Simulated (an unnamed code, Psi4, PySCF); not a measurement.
C₃H₄N₂, charge +1, doublet, at a GFN2-xTB geometry (a state made from the parent by changing its charge; the spin is typed, not shown lowest). Base run: BLYP/STO-3G (PySCF).

PySCF was given this input:
```python
from pyscf import gto, scf, dft

mol = gto.Mole()
mol.atom = '''
    C    -0.873408   -0.809235    0.023241
    C    -0.935827    0.569362   -0.313960
    N     0.308554    1.047174   -0.144423
    C     1.117233   -0.003472    0.161465
    N     0.382547   -1.083034    0.314069
    H    -1.682515   -1.506834    0.153501
    H    -1.801917    1.180268   -0.501099
    H     0.610148    2.000278   -0.324304
    H     2.188596    0.037380    0.259900
'''
mol.basis = 'sto-3g'
mol.charge = 1
mol.spin = 1
mol.verbose = 3
mol.build()

mf = dft.UKS(mol)
mf.xc = 'blyp'
mf.kernel()
```

The same geometry, method and basis name were run in the unnamed code and Psi4 and PySCF, at each program's defaults and at the settings that a row names. The base is PySCF at its defaults. Differences at the defaults can come from grids, fitting, cores and function types together.

```tsv
code and settings	ΔE vs base (µEh)	basis functions	E (Eh)	SCF cycles
PySCF, defaults (exact integrals, its default grid, spherical functions)	0.0	29	-222.94052	17
Psi4, defaults (density fitting with its default set, its default grid, spherical functions)	-1606	29	-222.94213	14
unnamed code, defaults (factorised integrals, its default grid, spherical functions)	-5.8	29	-222.94053	-
PySCF, density fitting with def2-universal-jkfit	-1602	29	-222.94212	17
PySCF, fine grid	-1.7	29	-222.94052	17
Psi4, exact integrals, spherical functions, fine grid	-1.7	29	-222.94052	15
unnamed code, high accuracy	-1.7	29	-222.94052	-
```

Open shells are given as the SCF converged; they aren't shown to be the lowest states, and a large step between rows can be another state.
